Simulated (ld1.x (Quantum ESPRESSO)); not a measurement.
Building the RRKJ potential for lutetium (Lu) (PBE, scalar-relativistic).

```json
{
 "Element": "lutetium (Lu)",
 "Generator": "ld1.x (Quantum ESPRESSO) 7.5",
 "Type": "norm-conserving RRKJ (Kleinman–Bylander form)",
 "Functional": "PBE",
 "Relativity": "scalar-relativistic",
 "Frozen core": "[Kr] 4d10",
 "Valence charge": "25",
 "Reference configuration": "4f14 5s2 5p6 5d1 6s2 6p0",
 "Partial waves": "5s (bound): rc 1.55 bohr; 5p (bound): rc 2.00 bohr; 4f (bound): rc 0.65 bohr; 5d (bound): rc 2.90 bohr",
 "Local potential": "the d channel",
 "Core correction": "Bessel-smoothed model core inside 0.35 bohr"
}
```

Occupied shells without a wave of their own: 6s. They enter only through the test configuration that unscreens the potential, and ld1.x also counts them in the model core charge.

All-electron outer shells of the reference configuration (PBE, scalar-relativistic, ld1.x):

```
shell  level (eV)  outermost node (bohr)  outermost maximum (bohr)
   4p     -358.18                   0.25                      0.47
   4d     -191.92                   0.23                      0.48
   5s      -61.06                   0.57                      1.04
   5p      -31.66                   0.61                      1.19
   4f       -9.62                      –                      0.47
   6s       -4.66                   1.41                      3.08
   5d       -1.75                   0.68                      1.84
   6p       -1.34                   1.73                      4.26
```

(1) Does this generation succeed?

Results:

(1) No. ld1.x (Quantum ESPRESSO) 7.5 stopped with "run_pseudo: Errors in PS-KS equation": the pseudo-atom solver did not find the valence states with the expected number of nodes, which is the usual sign of a ghost state. Before that it printed "Warning: n=2, l=0 expected 1 nodes, found 2".

Run time: the run behind this lasted 1 s of wall time on one thread (processor not recorded).
